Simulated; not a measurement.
Values are calculated unless marked as measured or tabulated.
Exchange energies: the exact (Fock) value of the Kohn-Sham orbitals and density-functional approximations, as 100 (|E| - |E exact|)/|E exact|, negative where the magnitude is too small. Species: Sb [Kr] 4d10 5s2 5p3; Fr+ [Rn]; Cn [Rn] 5f14 6d10 7s2; Bh [Rn] 5f14 6d5 7s2. Level of theory: non-relativistic Kohn-Sham, exchange-only PBE, spin-polarised, spherical densities, point nucleus (a radial shooting solver on a logarithmic mesh with Libxc functionals). Every spin shell is full or empty, so the densities are truly spherical. Functionals are evaluated on that one density, not self-consistently.

[
 {"functional": "exact (hartree)", "Sb": "-163.701", "Fr+": "-394.197", "Cn": "-595.188", "Bh": "-552.998"},
 {"functional": "LDA", "Sb": "-4.82", "Fr+": "-3.71", "Cn": "-3.28", "Bh": "-3.33"},
 {"functional": "PBE", "Sb": "-0.43", "Fr+": "-0.38", "Cn": "-0.35", "Bh": "-0.33"},
 {"functional": "PBEsol", "Sb": "-2.26", "Fr+": "-1.78", "Cn": "-1.59", "Bh": "-1.60"},
 {"functional": "revPBE", "Sb": "-0.30", "Fr+": "-0.30", "Cn": "-0.29", "Bh": "-0.27"},
 {"functional": "EV93", "Sb": "-0.32", "Fr+": "-0.58", "Cn": "-0.61", "Bh": "-0.58"},
 {"functional": "TPSS", "Sb": "-0.30", "Fr+": "-0.49", "Cn": "-0.52", "Bh": "-0.50"},
 {"functional": "r2SCAN", "Sb": "-0.11", "Fr+": "-0.23", "Cn": "-0.27", "Bh": "-0.25"},
 {"functional": "MS2", "Sb": "-0.60", "Fr+": "-0.71", "Cn": "-0.71", "Bh": "-0.69"},
 {"functional": "TASK", "Sb": "-2.23", "Fr+": "-1.79", "Cn": "-1.62", "Bh": "-1.62"},
 {"functional": "MVS", "Sb": "+0.07", "Fr+": "+0.03", "Cn": "0.00", "Bh": "+0.02"}
]

Cost: 4 timed runs behind this took 0.2 to 0.34 s of wall time each, on one thread (processor not recorded).
